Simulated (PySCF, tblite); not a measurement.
Isomers of C6H12N2Si. Level: GFN2-xTB in tblite, geometry and Hessian alike; calculated harmonic values, unscaled, isolated species. Against measured fundamentals such values can be off by several per cent, at times by over 20. Modes of hydrogen on silicon can be 10 to 20 % off. One conformer each.

Electronic energies: PBE0/pcSseg-1 single points on the GFN2-xTB geometries (PySCF, gas phase).

```json
{"SMILES": "C#CC[C@@H](CN=C)N[SiH3]", "electronic energy, lowest = 0 (kJ/mol)": "186.9"}
{"SMILES": "C=N[SiH2][C@H](C)CCC#N", "electronic energy, lowest = 0 (kJ/mol)": "0.0"}
{"SMILES": "C=CN(C)[C@H]1C=N[SiH2]C1", "electronic energy, lowest = 0 (kJ/mol)": "19.3"}
{"SMILES": "[H]/N=C/C[C@@H](CC#C)N[SiH3]", "electronic energy, lowest = 0 (kJ/mol)": "157.7"}
{"SMILES": "C1=N[Si@H](NC2CCC2)C1", "electronic energy, lowest = 0 (kJ/mol)": "2.2"}
```

Problem. How do GFN2-xTB zero-point energies change the relative energies?

Solution. 
```json
{"SMILES": "C=N[SiH2][C@H](C)CCC#N", "ZPE (kJ/mol)": "434.4", "of it from modes above 1550 cm⁻¹": "229.2", "electronic (kJ/mol)": "0.0", "with ZPE, lowest = 0 (kJ/mol)": "0.0", "lowest mode (cm⁻¹)": "14", "rings": "0"}
{"SMILES": "C1=N[Si@H](NC2CCC2)C1", "ZPE (kJ/mol)": "449.9", "of it from modes above 1550 cm⁻¹": "224.0", "electronic (kJ/mol)": "2.2", "with ZPE, lowest = 0 (kJ/mol)": "17.7", "lowest mode (cm⁻¹)": "28", "rings": "2"}
{"SMILES": "C=CN(C)[C@H]1C=N[SiH2]C1", "ZPE (kJ/mol)": "439.2", "of it from modes above 1550 cm⁻¹": "228.4", "electronic (kJ/mol)": "19.3", "with ZPE, lowest = 0 (kJ/mol)": "24.1", "lowest mode (cm⁻¹)": "47", "rings": "1"}
{"SMILES": "[H]/N=C/C[C@@H](CC#C)N[SiH3]", "ZPE (kJ/mol)": "426.1", "of it from modes above 1550 cm⁻¹": "230.4", "electronic (kJ/mol)": "157.7", "with ZPE, lowest = 0 (kJ/mol)": "149.4", "lowest mode (cm⁻¹)": "37", "rings": "0"}
{"SMILES": "C#CC[C@@H](CN=C)N[SiH3]", "ZPE (kJ/mol)": "424.7", "of it from modes above 1550 cm⁻¹": "227.8", "electronic (kJ/mol)": "186.9", "with ZPE, lowest = 0 (kJ/mol)": "177.2", "lowest mode (cm⁻¹)": "48", "rings": "0"}
```

The zero-point energies span 25.2 kJ/mol, from `C#CC[C@@H](CN=C)N[SiH3]` to `C1=N[Si@H](NC2CCC2)C1`. The order is unchanged.

Problem. And how do the electronic energies of GFN2-xTB itself compare?

Solution. `C=N[SiH2][C@H](C)CCC#N` 61.8; `C1=N[Si@H](NC2CCC2)C1` 19.7; `C=CN(C)[C@H]1C=N[SiH2]C1` 0.0; `[H]/N=C/C[C@@H](CC#C)N[SiH3]` 121.0; `C#CC[C@@H](CN=C)N[SiH3]` 119.4 kJ/mol, lowest = 0. Against the energies above, taken from the same isomer `C=N[SiH2][C@H](C)CCC#N`, the largest difference is 129.3 kJ/mol.

Problem. What do entropy and thermal enthalpy add at 298.15 K and 1 bar (rigid rotor, harmonic oscillator, one conformer each)?

Solution. 
```json
{"SMILES": "C1=N[Si@H](NC2CCC2)C1", "point group": "C1", "symmetry number": "1", "S (J/(mol K))": "429.0", "H − H(0) (kJ/mol)": "29.52", "ZPE + H − H(0) − TS (kJ/mol)": "351.5"}
{"SMILES": "C=CN(C)[C@H]1C=N[SiH2]C1", "point group": "C1", "symmetry number": "1", "S (J/(mol K))": "419.4", "H − H(0) (kJ/mol)": "30.13", "ZPE + H − H(0) − TS (kJ/mol)": "344.3"}
{"SMILES": "[H]/N=C/C[C@@H](CC#C)N[SiH3]", "point group": "C1", "symmetry number": "1", "S (J/(mol K))": "461.2", "H − H(0) (kJ/mol)": "34.28", "ZPE + H − H(0) − TS (kJ/mol)": "322.8"}
{"SMILES": "C#CC[C@@H](CN=C)N[SiH3]", "point group": "C1", "symmetry number": "1", "S (J/(mol K))": "452.8", "H − H(0) (kJ/mol)": "33.86", "ZPE + H − H(0) − TS (kJ/mol)": "323.5"}
```

Not tabulated: `C=N[SiH2][C@H](C)CCC#N` (lowest mode only 14 cm⁻¹).

Wall times with 21 atoms in the input: PBE0/pcSseg-1 NMR shielding in PySCF (5 runs), 48 to 85 s each. They ran on one thread of various Arm Neoverse processors. The hosts were shared, so the times are rough.
